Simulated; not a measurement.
Candidate structures and what became of them. Al(Me)(OSiH3), drawn as [CH3][Al][O][SiH3]. Multiplicity 2 throughout.

Atoms are numbered as in this geometry, which each start damages in one way:

```xyz
10

Al     0.0835    -0.0125     1.1194
C     -1.4608     1.1699     1.7261
H     -1.9791     0.6632     2.5456
H     -2.2025     1.4007     0.9581
H     -1.0897     2.1212     2.1208
O      0.7204    -0.5575    -0.3485
Si     1.3581    -1.0927    -1.7595
H      0.2840    -1.7711    -2.4839
H      2.4421    -2.0074    -1.4020
H      1.8442     0.0862    -2.4761
```
Charge 0, spin multiplicity 2.

Level of theory: PBE0/def2-TZVP, unrestricted.

|  | start | first stationary point | final structure | point group | ΔE (kcal/mol) |
|---|---|---|---|---|---|
| A | all coordinates scaled by 0.88 | minimum | same bonds | Cs | 0.0 |
| B | positions of C2 and O6 exchanged | very flat minimum | lost C–H, C–H, C–H, O–Si; formed Al–H, C–Si, H–O, H–O (bonds: 1 Al–C, 1 Al–H, 1 Al–O, 1 C–Si, 2 H–O, 3 H–Si) | C1 | 109.9 |
| C | all coordinates scaled by 1.25 | minimum | same bonds | Cs | 0.0 |
| D | positions of Al1 and C2 exchanged | very flat minimum | [AlH2][CH]O[SiH3] | C1 | 69.8 |
| E | bond Si7-H8 stretched by 0.5 A | minimum | same bonds; against A: another conformation or arrangement | C1 | 0.0 |

ΔE is the electronic energy of the final structure above the lowest one found. Bonds are judged by distance (1.2 times the sum of covalent radii, 1.32 for bridging hydrogen, 1.5 where pieces are held stiffly; atoms across a flat four-ring of two O, N, S or halogen bridges, and doubly bridged s-block atoms, are not joined). These are local relaxations, not a global search.
